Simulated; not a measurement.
The numbers below are computed, except where a source is named.
Species: neutral actinium. Configuration: [Rn] 7s2 7d1 (not the ground configuration).

Level of theory: Dirac Kohn-Sham, BLYP, spin-unpolarised, spherical densities, finite nucleus; open shells are shared between the two j in proportion to 2j + 1; Fermi nuclear charge, rms radius 5.6697 fm (a radial shooting solver on a logarithmic mesh with Libxc functionals).

Energy parts (eV):
part                       energy
total                  -701361.63
kinetic                 843680.52
electron-nucleus      -1795951.34
Hartree                 263193.25
exchange-correlation    -12284.06

Orbitals (lengths in bohr, moments of r in powers of bohr; <r^-3> diverges for s and p1/2; r(max) is where P^2 peaks):
| orbital | occ. | eigenvalue (eV) | r(max) | <r^-3> | <r^4> | small-component weight |
|---|---|---|---|---|---|---|
| 1s1/2 | 2 | -106770.2 | 0.008617 | - | 2.337e-07 | 1.18e-01 |
| 2s1/2 | 2 | -19695.15 | 0.05105 | - | 0.00003223 | 2.76e-02 |
| 2p1/2 | 2 | -18987.19 | 0.03671 | - | 0.00001858 | 2.78e-02 |
| 2p3/2 | 4 | -15736.90 | 0.04526 | 31340 | 0.00003334 | 2.38e-02 |
| 3s1/2 | 2 | -4913.301 | 0.1439 | - | 0.001150 | 9.42e-03 |
| 3p1/2 | 2 | -4588.171 | 0.1334 | - | 0.0009798 | 9.38e-03 |
| 3p3/2 | 4 | -3846.063 | 0.1504 | 7661 | 0.001502 | 8.22e-03 |
| 3d3/2 | 4 | -3318.738 | 0.1160 | 1358 | 0.0009599 | 8.11e-03 |
| 3d5/2 | 6 | -3165.597 | 0.1206 | 1065 | 0.001087 | 7.81e-03 |
| 4s1/2 | 2 | -1223.264 | 0.3210 | - | 0.02384 | 3.37e-03 |
| 4p1/2 | 2 | -1077.666 | 0.3172 | - | 0.02448 | 3.27e-03 |
| 4p3/2 | 4 | -887.5469 | 0.3507 | 1980 | 0.03632 | 2.82e-03 |
| 4d3/2 | 4 | -652.1717 | 0.3393 | 326.3 | 0.03910 | 2.61e-03 |
| 4d5/2 | 6 | -616.9224 | 0.3491 | 249.3 | 0.04371 | 2.50e-03 |
| 4f5/2 | 6 | -308.4505 | 0.2999 | 59.83 | 0.05060 | 2.16e-03 |
| 4f7/2 | 8 | -299.5734 | 0.3042 | 56.22 | 0.05348 | 2.11e-03 |
| 5s1/2 | 2 | -265.4297 | 0.6751 | - | 0.4604 | 1.04e-03 |
| 5p1/2 | 2 | -210.5109 | 0.6976 | - | 0.5669 | 9.46e-04 |
| 5p3/2 | 4 | -167.8078 | 0.7698 | 442.5 | 0.8529 | 7.97e-04 |
| 5d3/2 | 4 | -87.5232 | 0.8440 | 58.23 | 1.580 | 6.11e-04 |
| 5d5/2 | 6 | -81.3465 | 0.8687 | 43.85 | 1.791 | 5.78e-04 |
| 6s1/2 | 2 | -44.4863 | 1.464 | - | 11.72 | 2.44e-04 |
| 6p1/2 | 2 | -29.1807 | 1.609 | - | 19.61 | 1.92e-04 |
| 6p3/2 | 4 | -22.3499 | 1.802 | 68.65 | 32.08 | 1.52e-04 |
| 7s1/2 | 2 | -6.5778 | 3.552 | - | 466.8 | 4.07e-05 |
| 7d3/2 | 0.4 | -0.5844 | 10.20 | 0.2595 | 35910 | 4.68e-06 |
| 7d5/2 | 0.6 | -0.5570 | 10.47 | 0.1958 | 39750 | 4.43e-06 |

The highest occupied level is 7d5/2 at -0.557 eV. The density falls to 0.001 e/bohr^3 at r = 5.20 bohr. Summed over all electrons, <r^2> = 245.5 bohr^2, which gives a Langevin (diamagnetic) susceptibility term of -194 x 10^-6 cm^3/mol. The electron density at the nucleus is 4.848e+06 e/bohr^3.

Cost: the calculation behind this took 0.18 s of wall time on one thread (processor not recorded).
